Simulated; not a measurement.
Results of a calculation; reference values are marked as such.
All-electron atom: At+ in [Xe] 4f14 5d9 6s2 6p5 (not the ground configuration). Level of theory: Dirac Kohn-Sham, PBE, spin-unpolarised, spherical densities, point nucleus; open shells fill j = l - 1/2 first (a radial shooting solver on a logarithmic mesh with Libxc functionals).

Unscreened Slater integrals over Kohn-Sham orbitals (hartree). Large and small components are both included.

integral            value
F0(6p3/2,6p3/2)   0.36427
F2(6p3/2,6p3/2)   0.19767
F0(6p3/2,6p1/2)   0.38478
G2(6p3/2,6p1/2)   0.20106
F0(6p3/2,6s1/2)   0.40740
G1(6p3/2,6s1/2)   0.23947
F0(6p3/2,5d5/2)   0.45024
F2(6p3/2,5d5/2)   0.13970
G1(6p3/2,5d5/2)  0.045418
G3(6p3/2,5d5/2)  0.041133
F0(6p1/2,6p1/2)   0.41062
F0(6p1/2,6s1/2)   0.44009
G1(6p1/2,6s1/2)   0.29565
F0(6p1/2,5d5/2)   0.49938
G3(6p1/2,5d5/2)  0.063113
F0(6s1/2,6s1/2)   0.47890
F0(6s1/2,5d5/2)   0.56534
G2(6s1/2,5d5/2)   0.11199
F0(5d5/2,5d5/2)   0.80488
F2(5d5/2,5d5/2)   0.42475
F4(5d5/2,5d5/2)   0.28637

The run behind this took 0.21 s of wall time on one thread (processor not recorded).
